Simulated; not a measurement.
A set of 12 reactions (bond dissociation), with CCSD(T)/CBS values in kJ/mol:

```
                                              reaction     ΔE
            `C[O][GeH2][Cl]` → `[Cl][GeH2]`• + `C[O]`•  405.8
                    `[OH][GaH2]` → `[GaH2]`• + `[OH]`•  488.7
  `CO[Si](Cl)(Cl)[SeH]` → `C[O]`• + `Cl[Si](Cl)[SeH]`•  506.6
                           `O=BO` → `[B]=O`• + `[OH]`•  609.9
`C[O][Sn]([NH2])([F])[F]` → F• + `C[O][Sn]([NH2])[F]`•  492.0
                         `CB(C)O` → `C[B]C`• + `[OH]`•  650.1
                         `FC(Br)Br` → `Br[CH]Br`• + F•  462.2
`O[SiH2]C[Si](O)(F)F` → `[CH2][SiH2]O`• + `O[Si](F)F`•  445.4
`[F][Ge]([SH])([SH])[SH]` → F• + `[SH][Ge]([SH])[SH]`•  529.8
                           `FC(F)Br` → Br• + `F[CH]F`•  320.4
          `OB(Cl)C[SiH3]` → `O[B]Cl`• + `[CH2][SiH3]`•  463.4
              `CB(F)O[SiH3]` → `CB([O])F`• + `[SiH3]`•  530.6
```

Program: an electronic-structure code. Geometries: PBE0-D4/def2-TZVP. ΔE: electronic, gas phase. CCSD(T)/CBS is the MP2 limit (def2-TZVPP, def2-QZVPP) plus CCSD(T) − MP2 in def2-TZVPP, frozen cores. Small cases extrapolate CCSD(T) itself. Functionals use def2-TZVPP. B3LYP here is the variant with VWN-RPA as its local correlation; programs differ in this. Open shells (•) are unrestricted, without spin–orbit coupling. Spin–orbit coupling would lower the free atoms: a little for F; clearly for Br. def2 core potentials past Kr. Bonds to Br, Ga, Ge, Se, Sn are less sure, by a few kJ/mol each and by 10 to 20 or more in all where they break to atoms, as the def2 sets lack core-valence functions. Scalar relativity is left out up to krypton. One conformer a species, not always the lowest.

Task: Give the mean, mean absolute and largest difference (level minus CCSD(T)/CBS, kJ/mol) for: PBE-D4, r2SCAN-D4, PBE0-D4, B3LYP-D4, ωB97X-V, ωB97M-V, B2PLYP, PBE, PBE0, B3LYP, MP2/def2-TZVPP, CCSD/def2-TZVPP, MP2/def2-QZVPP, HF/CBS(def2). (Estimate.)

Result: The calculation gave: 
```json
{"level": "PBE-D4", "mean": "-19.9", "mean absolute": "23.2", "largest": "-54.5"}
{"level": "r2SCAN-D4", "mean": "-31.6", "mean absolute": "31.6", "largest": "-50.7"}
{"level": "PBE0-D4", "mean": "-25.4", "mean absolute": "25.4", "largest": "-44.0"}
{"level": "B3LYP-D4", "mean": "-29.7", "mean absolute": "29.7", "largest": "-47.7"}
{"level": "ωB97X-V", "mean": "-8.3", "mean absolute": "9.7", "largest": "-19.9"}
{"level": "ωB97M-V", "mean": "-6.9", "mean absolute": "11.6", "largest": "-25.3"}
{"level": "B2PLYP", "mean": "-21.9", "mean absolute": "21.9", "largest": "-33.3"}
{"level": "PBE", "mean": "-26.1", "mean absolute": "28.6", "largest": "-66.8"}
{"level": "PBE0", "mean": "-30.8", "mean absolute": "30.8", "largest": "-54.9"}
{"level": "B3LYP", "mean": "-39.6", "mean absolute": "39.6", "largest": "-65.3"}
{"level": "MP2/def2-TZVPP", "mean": "15.9", "mean absolute": "15.9", "largest": "26.1"}
{"level": "CCSD/def2-TZVPP", "mean": "-24.8", "mean absolute": "24.8", "largest": "-32.0"}
{"level": "MP2/def2-QZVPP", "mean": "24.4", "mean absolute": "24.4", "largest": "35.0"}
{"level": "HF/CBS(def2)", "mean": "-150.0", "mean absolute": "150.0", "largest": "-189.3"}
```

The largest T1 diagnostic in the set is 0.029, for `[B]=O`• (customary mark 0.045).

CCSD(T)/CBS is a level of theory with its own doubt, and the functionals carry their triple-zeta basis error, so these figures describe this set and don't rank the functionals.

Wall times of runs on species here (2 to 13 atoms): PBE-D4/def2-TZVPP single point (29 runs), 0.6 to 7 s each on 2 to 4 threads, plus one NVIDIA H100 GPU for 2 of the runs; B3LYP-D4/def2-TZVPP single point (29 runs), 0.36 to 12 s each on 2 to 4 threads, plus one NVIDIA H100 GPU for 2 of the runs; B97M-V/def2-TZVPP single point (25 runs), 0.96 to 18 s each on 2 to 4 threads; MP2/def2-QZVPP single point (22 runs), 4.9 to 37 s each on 2 to 4 threads, plus one NVIDIA H100 GPU for 5 of the runs; CCSD(T)/def2-TZVPP single point (29 runs), 1.1 s to 4.2 min each on 2 to 4 threads, plus one NVIDIA H100 GPU for 6 of the runs; PBE0-D4/def2-TZVP vibrational analysis (24 runs), 2.7 s to 3.3 min each on 2 to 4 threads, plus one NVIDIA H100 GPU for one of the runs. They ran on various AMD EPYC and Arm Neoverse processors (where recorded). Some hosts and some GPUs were shared with other jobs. The program was a development build.
